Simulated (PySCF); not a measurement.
# Dipole response of Ra (radium, neutral)

[Rn] 7s1 7p1, high-spin 3P determinant (an excited configuration). Calculation: PySCF 2.14, in aug-cc-pVTZ-X2C (10s9p7d4f, 100 functions); the spin-free X2C one-electron Hamiltonian (Gaussian nucleus). Coupled (time-dependent) response in atomic units; α is the mean over directions.

```tsv
method	mean α (bohr³)	α xx, yy, zz	C₆ (like pair)	S(−4)
UHF	1381	1270, 1604, 1270	20670	13150000
```

S(−4) is the Cauchy moment in α(ω) = α(0) + S(−4) ω² + …

Spin-orbit coupling is absent.

α(iu) at UHF:

```csv
u (hartree),α(iu) (bohr³)
0,1381
0.0500,226.4
0.100,121.8
0.200,53.26
0.300,32.10
0.500,17.61
0.750,10.95
1.00,7.617
1.50,4.350
2.00,2.842
3.00,1.516
5.00,0.6499
```

A single London oscillator, α(iu) = α/(1 + u²/ω²), gives C₆ = (3/4) ω α². Matching the computed C₆ needs ω = 4 × 20670 / (3 × 1381²) = 0.0145 hartree.

The components differ because the open shell of this determinant is not spherical; for a pure term their mean is the scalar polarisability.

Spin-orbit coupling, absent here, splits the open shell strongly.
